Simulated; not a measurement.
C₂H₅BCl₂⁺, that is BCl2Et with one electron fewer. The state is a doublet with charge 1. Geometry r2SCAN-D4/def2-SVP, that of the neutral singlet; atoms count from 1.

| atom | x (Å) | y (Å) | z (Å) |
| --- | --- | --- | --- |
| B1 | 0.878 | -0.412 | 0.972 |
| Cl2 | 2.538 | -0.652 | 0.431 |
| Cl3 | 0.626 | 0.155 | 2.621 |
| C4 | -0.320 | -0.603 | -0.010 |
| C5 | -0.549 | 0.698 | -0.807 |
| H6 | -1.237 | -0.860 | 0.546 |
| H7 | -0.108 | -1.427 | -0.711 |
| H8 | -1.389 | 0.587 | -1.511 |
| H9 | -0.783 | 1.542 | -0.138 |
| H10 | 0.344 | 0.971 | -1.392 |

**Question.** Estimate the Mulliken populations from the PBE0/def2-TZVP orbitals of the program.

**Answer.** 
| atom | charge (e) | spin (α − β) |
| --- | --- | --- |
| B1 | 0.18 | 0.05 |
| Cl2 | 0.18 | 0.26 |
| Cl3 | 0.19 | 0.27 |
| C4 | -0.21 | 0.25 |
| C5 | -0.37 | 0.05 |
| H6 | 0.21 | 0.01 |
| H7 | 0.21 | 0.01 |
| H8 | 0.23 | 0.07 |
| H9 | 0.19 | 0.01 |
| H10 | 0.18 | 0.01 |
Mulliken values depend strongly on the basis.

**Question.** Where does the spin sit?

**Answer.** Summed by element: B 0.05, Cl 0.53, C 0.30, H 0.11, of 1 unpaired in all. Largest on single atoms: Cl3 0.27, Cl2 0.26, C4 0.25.

**Question.** And the Mayer bond orders between heavy atoms (over 0.3)?

**Answer.** B1–Cl2 1.38 (1.76 Å); B1–Cl3 1.38 (1.76 Å); B1–C4 0.84 (1.56 Å); C4–C5 1.00 (1.54 Å).
